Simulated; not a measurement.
The numbers below are computed, except where a source is named.
Te4+, 48 electrons, occupied as [Kr] 4d9 5s2 5p1 (not the ground configuration).

Level of theory: scalar-relativistic Kohn-Sham, LDA (Slater exchange, Perdew-Zunger correlation), spin-polarised, spherical densities, point nucleus; open shells are filled with parallel spins first (spin-orbit coupling, left out, can overturn this in heavy ions) (a radial shooting solver on a logarithmic mesh with Libxc functionals).

Energy parts (eV):
part                       energy
total                 -184597.117
kinetic                193377.818
electron-nucleus      -444224.306
Hartree                 70821.841
exchange-correlation    -4572.470

Orbitals (lengths in bohr, moments of r in powers of bohr; r(90%) holds 90 % of the orbital's charge):
orbital  occ.  eigenvalue (eV)   <1/r>      <r>  r(90%)     <r^2>
1s up       1        -31647.83   55.52  0.02784  0.0500  0.001050
1s down     1        -31647.77   55.52  0.02784  0.0500  0.001050
2s up       1        -4900.423   12.71   0.1200   0.185   0.01696
2s down     1        -4900.075   12.71   0.1199   0.185   0.01696
2p up       3        -4407.158   12.18   0.1048   0.171   0.01341
2p down     3        -4406.859   12.18   0.1048   0.171   0.01341
3s up       1        -1017.664   4.539   0.3226   0.474    0.1189
3s down     1        -1017.401   4.539   0.3225   0.474    0.1189
3p up       3        -857.3267   4.320   0.3205   0.481    0.1192
3p down     3        -857.0427   4.320   0.3205   0.481    0.1191
3d up       5        -614.2971   4.088   0.2968   0.467    0.1044
3d down     5        -613.9439   4.088   0.2968   0.467    0.1043
4s up       1        -216.2516   1.837   0.7601    1.10    0.6528
4s down     1        -215.2009   1.837   0.7600    1.10    0.6527
4p up       3        -166.0530   1.683   0.8133    1.19    0.7535
4p down     3        -164.9980   1.683   0.8132    1.19    0.7534
4d up       5         -92.4383   1.408   0.9416    1.43     1.034
4d down     4         -91.3747   1.408   0.9413    1.43     1.033
5s up       1         -57.2785  0.7228    1.815    2.59     3.680
5s down     1         -56.1546  0.7223    1.818    2.59     3.694
5p up       1         -44.8348  0.6320    2.056    2.94     4.729
5p down     0         -43.7505  0.6295    2.065    2.96     4.778

The highest occupied level is 5p up at -44.835 eV. Spin moment in Bohr magnetons: 2. Summed over all electrons, <r^2> = 29.35 bohr^2, which gives a Langevin (diamagnetic) susceptibility term of -23.2 x 10^-6 cm^3/mol.

The run behind this took 0.21 s on one thread (processor not recorded).
